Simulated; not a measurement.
Problem. The tennessine ion Ts7+ is in [Rn] 5f14 6d10. Method: scalar-relativistic Kohn-Sham, PBEsol, spin-polarised, spherical densities, finite nucleus; Fermi nuclear charge, rms radius of each element as measured or else 0.836 A^(1/3) + 0.57 fm; computed with a radial shooting solver on a logarithmic mesh with Libxc functionals. Open shells are filled with parallel spins first. One electron is removed from 5f, 6p, 6s, 6d in turn, with full relaxation. Which removal costs least, and what does each cost?

Solution. 6d 116.94 eV; 6p 192.13 eV; 5f 234.13 eV; 6s 297.14 eV. The 6d electron leaves first.

Timing: 5 timed runs behind this took 0.46 to 0.48 s of wall time each (median 0.47 s), on one thread (processor not recorded).
